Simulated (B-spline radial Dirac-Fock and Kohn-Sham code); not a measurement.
## Electron momentum distribution of Ac⁴⁶⁺: Compton profiles

System: the Ac⁴⁶⁺ ion, [Kr] 4d7.

Input of the calculation (task.json; shells as n, l, electrons):

```json
{"items": [{
  "Z": 89,
  "q": 46,
  "cfg": [[1, 0, 2], [2, 0, 2], [2, 1, 6], [3, 0, 2], [3, 1, 6], [3, 2, 10], [4, 0, 2], [4, 1, 6], [4, 2, 7]],
  "A": 227,
  "rrms": 5.6697,
  "do": ["scatter"],
  "s": [0.0, 0.05, 0.1, 0.15, 0.2, 0.25, 0.3, 0.35, 0.4, 0.45, 0.5, 0.6, 0.7, 0.8, 0.9, 1.0, 1.1, 1.2, 1.4, 1.6, 1.8, 2.0, 2.5, 3.0, 3.5, 4.0, 5.0, 6.0],
  "pz": [0, 0.1, 0.2, 0.3, 0.4, 0.5, 0.6, 0.8, 1.0, 1.2, 1.4, 1.6, 1.8, 2.0, 2.5, 3.0, 4.0, 5.0, 7.0, 10.0, 15.0, 20.0, 30.0, 40.0, 60.0, 100.0],
  "hv_scatter": [1000, 2000, 10000, 17479.3, 50000, 100000, 200000, 500000]
}]}
```

Command: `python xray_run.py task.json out`

Method: the impulse approximation on relativistic Hartree-Fock (Dirac-Fock) wave functions, averaged over the configuration. Computed with a radial B-spline solver. pz is in atomic units of momentum; subshell profiles are per electron, for a selection of subshells; open shells are spread over both j values by their weights.

```
 pz   J total   J 2s1/2   J 2p3/2   J 4p3/2   J 4d5/2
  0     1.781    0.0280    0.0158    0.0728    0.0541
0.5     1.777    0.0280    0.0158    0.0728    0.0541
0.6     1.775    0.0280    0.0158    0.0727    0.0541
0.8     1.770    0.0279    0.0158    0.0727    0.0541
  1     1.764    0.0279    0.0158    0.0727    0.0541
1.2     1.757    0.0279    0.0158    0.0725    0.0541
1.4     1.748    0.0278    0.0158    0.0724    0.0541
1.6     1.738    0.0277    0.0158    0.0721    0.0541
1.8     1.727    0.0277    0.0158    0.0718    0.0541
  2     1.714    0.0276    0.0158    0.0713    0.0541
2.5     1.675    0.0274    0.0158    0.0694    0.0540
  3     1.627    0.0272    0.0158    0.0665    0.0537
  4     1.508    0.0266    0.0158    0.0572    0.0522
  5     1.365    0.0258    0.0158    0.0448    0.0488
  7     1.061    0.0239    0.0157    0.0209    0.0358
 10    0.7144    0.0203    0.0154   0.00745    0.0140
 15    0.4286    0.0138    0.0142   0.00583   0.00323
 20    0.2694   0.00822    0.0121   0.00201   0.00294
 30    0.1142   0.00230   0.00730  0.000493   0.00108
 40   0.05530  0.000829   0.00373  0.000404  0.000264
 60   0.01814  0.000662  0.000855  0.000109  1.85e-05
100  0.004182  0.000309  6.27e-05  7.33e-06    < 1e-6
```

J(0) = 1.781. The 4p3/2 subshell gives the largest part, 16 %.

Mean momentum ⟨p⟩ by subshell (a.u.): 1s1/2 105, 2s1/2 37.2, 2p1/2 48.4, 2p3/2 39.8, 3s1/2 18.8, 3p1/2 22.3, 3p3/2 19.8, 3d3/2 23.7, 3d5/2 22.9, 4s1/2 11.1, 4p1/2 12.5, 4p3/2 11.6, 4d3/2 13.1, 4d5/2 12.8.
